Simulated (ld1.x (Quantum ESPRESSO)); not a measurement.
Building the ultrasoft potential for W (Z = 74) (PW91, scalar-relativistic).

```json
{
  "Element": "W",
  "Generator": "ld1.x (Quantum ESPRESSO) 7.5",
  "Type": "ultrasoft",
  "Functional": "PW91",
  "Relativity": "scalar-relativistic",
  "Frozen core": "[Kr] 4d10",
  "Valence charge": "28",
  "Reference configuration": "4f14 5s2 5p6 5d4.5 6s1.5 6p0",
  "Partial waves": "5s (bound): rcut 1.35, rcutus 1.60 bohr; 6s (bound): rcut 1.35, rcutus 1.60 bohr; 5p (bound): rcut 1.75, rcutus 2.30 bohr; 6p (bound, empty): rcut 1.75, rcutus 2.30 bohr; 5d (bound): rcut 2.55, rcutus 2.70 bohr; 5d channel at 0.6 Ry: rcut 2.55, rcutus 2.70 bohr; 4f (bound): rcut 0.90, rcutus 1.15 bohr; 4f channel at 1.65 Ry: rcut 0.90, rcutus 1.15 bohr",
  "Local potential": "all-electron potential smoothed inside 0.85 bohr (lloc = -1)",
  "Core correction": "none",
  "Augmentation charge": "PSQ, radius 0.70 bohr"
}
```

All-electron outer shells of the reference configuration (PW91, scalar-relativistic, ld1.x):

| shell | level (eV) | outermost node (bohr) | outermost maximum (bohr) |
| --- | --- | --- | --- |
| 4p | -422.68 | 0.24 | 0.44 |
| 4d | -237.44 | 0.22 | 0.45 |
| 5s | -78.13 | 0.53 | 0.96 |
| 5p | -42.31 | 0.57 | 1.09 |
| 4f | -32.24 | – | 0.43 |
| 6s | -5.47 | 1.28 | 2.67 |
| 5d | -3.92 | 0.63 | 1.50 |
| 6p | -1.29 | 1.54 | 3.84 |

Question: Is the overlap operator S = 1 + Σ q|β⟩⟨β| positive definite (Bessel basis up to 400 Ry)?

Answer: No: its lowest eigenvalue is -0.866, in the p channel, so the generalised eigenproblem breaks down once the basis is large enough.

Question: Tests: 4f14 5s2 5p6 5d4 6s2 6p0; 4f14 5s2 5p6 5d4 6s1 6p0; 4f14 5s2 5p6 5d4 6s0 6p0; 4f13 5s2 5p6 5d5 6s1 6p0; 4f14 5s2 5p6 5d4 6s1.5 6p0; 4f13 5s2 5p6 5d5 6s2 6p0; 4f14 5s2 5p6 5d3 6s2 6p1. Which has the largest error in its energy relative to the reference configuration, and how large is it?

Answer: 4f14 5s2 5p6 5d3 6s2 6p1, with -300 meV (all-electron minus pseudo) on +3.34 eV.

The ghost test of this file was not conclusive. Its overlap operator is not positive definite in a basis up to 400 Ry (lowest eigenvalue s -0.53, p -0.87, d -0.67), so the file is unfit for use: the generalised eigenproblem breaks down once the basis is large enough, and its test numbers describe a broken file.

The calculation behind this took 11 s (wall time) on one thread (processor not recorded).
